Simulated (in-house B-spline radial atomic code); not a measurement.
Ionisation energies along the 37-electron series, configuration 1s2 2s2 2p6 3s2 3p6 3d10 4s2 4p6 4d3/2(1), as differences of self-consistent energies. Dirac energy differences include first-order Breit, QED and recoil terms. NIST's values go from ground level to ground level; the uncertainty of those that are theory runs from under 0.1 % in few-electron ions to several per cent in heavy many-electron ones. Computed with a B-spline radial code for spherical atoms: Dirac-Hartree-Fock, jj configuration that fills j = l - 1/2 first, finite nuclei.

For ions that NIST doesn't list, the configuration is carried over from the isoelectronic series.

| ion | configuration after | ionisation energy (eV) | IE/(q+1)² (eV) | -ε less Coulomb ΔSCF (eV) | Breit and QED recoil part (eV) | tabulated value (eV) | computed minus tabulated (eV) |
| --- | --- | --- | --- | --- | --- | --- | --- |
| No65+ | [Ar] 3d10 4s2 4p6 | 4499.8 | 1.033 | 0.94445 | -4.3198 | 4500 | 0 |
| Lr66+ | [Ar] 3d10 4s2 4p6 | 4630.1 | 1.0314 | 0.94828 | -4.5082 | 4630 | 0 |
| Rf67+ | [Ar] 3d10 4s2 4p6 | 4762.5 | 1.0299 | 0.9521 | -4.7021 | 4760 | 2 |
| Db68+ | [Ar] 3d10 4s2 4p6 | 4896.8 | 1.0285 | 0.95592 | -4.9015 | 4900 | -3 |
| Sg69+ | [Ar] 3d10 4s2 4p6 | ? | ? | ? | ? | ? | ? |
| Bh70+ | [Ar] 3d10 4s2 4p6 | 5171.3 | 1.0258 | 0.96354 | -5.3173 | 5170 | 1 |
| Hs71+ | [Ar] 3d10 4s2 4p6 | 5311.4 | 1.0246 | 0.96735 | -5.534 | 5310 | 1 |
| Mt72+ | [Ar] 3d10 4s2 4p6 | 5453.6 | 1.0234 | 0.97116 | -5.7567 | 5450 | 4 |
| Ds73+ | [Ar] 3d10 4s2 4p6 | 5597.8 | 1.0222 | 0.97498 | -5.9854 | 5600 | -2 |
| Rg74+ | [Ar] 3d10 4s2 4p6 | 5744.0 | 1.0212 | 0.97879 | -6.22 | - | - |
| Cn75+ | [Ar] 3d10 4s2 4p6 | 5892.2 | 1.0201 | 0.9826 | -6.4605 | - | - |
| Fl77+ | [Ar] 3d10 4s2 4p6 | 6194.5 | 1.0182 | 0.99024 | -6.9592 | - | - |
| Mc78+ | [Ar] 3d10 4s2 4p6 | 6348.7 | 1.0173 | 0.99406 | -7.2173 | - | - |
| Lv79+ | [Ar] 3d10 4s2 4p6 | ? | ? | ? | ? | - | - |
| Ts80+ | [Ar] 3d10 4s2 4p6 | ? | ? | ? | ? | - | - |
| Og81+ | [Ar] 3d10 4s2 4p6 | 6823.6 | 1.0148 | 1.0056 | -8.0273 | - | - |

Fill in the row of Sg69+.

ionisation energy (eV): 5033.0; IE/(q+1)² (eV): 1.0271; -ε less Coulomb ΔSCF (eV): 0.95973; Breit and QED recoil part (eV): -5.1065; tabulated value (eV): 5030; computed minus tabulated (eV): 3.

Fill in the row of Lv79+.

ionisation energy (eV): 6505.0; IE/(q+1)² (eV): 1.0164; -ε less Coulomb ΔSCF (eV): 0.9979; Breit and QED recoil part (eV): -7.4814.

Fill in the row of Ts80+.

ionisation energy (eV): 6663.3; IE/(q+1)² (eV): 1.0156; -ε less Coulomb ΔSCF (eV): 1.0017; Breit and QED recoil part (eV): -7.7514.

Cost: 32 timed runs behind this took 0.31 to 1.6 s of wall time each (median 0.51 s), on one thread (processor not recorded).
